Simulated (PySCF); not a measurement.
A species of formula C7H9OP has this rotational fingerprint, computed with PBE0/pcSseg-1 in PySCF (dipole) on a GFN2-xTB geometry, gas phase:

```
Rotational constants : A = 2867, B = 963.6, C = 767.9 MHz
Dipole components    : |μa| = 1.69 D, |μb| = 0.80 D, |μc| = 0.01 D
Inertial defect      : -42.61 u·Å²
κ                    : -0.81
```

Problem. Which structure is it? (One computed conformer of each.)
A. `[CH3:1][c:2]1[o:3][c:4]([CH:5]2[CH2:6][CH2:7]2)[cH:8][p:9]1` with O3–C4–C5–C6 -30°
B. `[CH3:1][c:2]1[o:3][cH:4][c:5]([CH:6]2[CH2:7][CH2:8]2)[p:9]1` with C4–C5–C6–C7 143°
C. `[CH3:1][O:2][c:3]1[cH:4][p:5][cH:6][cH:7][c:8]1[CH3:9]` with C1–O2–C3–C4 0°
D. `[CH:1]#[C:2][P@@:3](=[O:4])([CH:5]=[CH2:6])[CH:7]1[CH2:8][CH2:9]1` with C2–P3–C5–C6 -128°, C2–P3–C7–C8 158°

Solution. A. It is Cc1oc(C2CC2)cp1, an asymmetric top. The candidates at the same level (rigid rotor, commonest isotopes):

| SMILES | A (MHz) | B (MHz) | C (MHz) | μa (D) | μb (D) | μc (D) | Δ (u·Å²) | point group | rotor |
| --- | --- | --- | --- | --- | --- | --- | --- | --- | --- |
| Cc1occ(C2CC2)p1 | 3654 | 906.6 | 773.8 | 0.04 | 0.92 | 0.03 | -42.65 | near Cs | near-prolate asymmetric top |
| COc1cpccc1C | 2056 | 1248 | 784.0 | 2.06 | 0.10 | 0.00 | -6.32 | Cs | asymmetric top |
| Cc1oc(C2CC2)cp1 | 2867 | 963.6 | 767.9 | 1.69 | 0.80 | 0.01 | -42.61 | near Cs | asymmetric top |
| C#C[P@@](=O)(C=C)C1CC1 | 1643 | 1340 | 923.2 | 0.04 | 0.50 | 3.59 | -137.26 | C1 | asymmetric top |

`Cc1occ(C2CC2)p1` has A 27 % too high; `C#C[P@@](=O)(C=C)C1CC1` has A 43 % too low; `COc1cpccc1C` has B 29 % too high. No structure here is proved a minimum.

Time and hardware: 4 timed runs behind this (PBE0/pcSseg-1 NMR shielding; inputs of 18 atoms) took 29 s to 2.2 min of wall time each, on one thread of Arm Neoverse N1 or Intel Xeon 6975P-C (where recorded). Some hosts were shared with other jobs, which can slow a run.
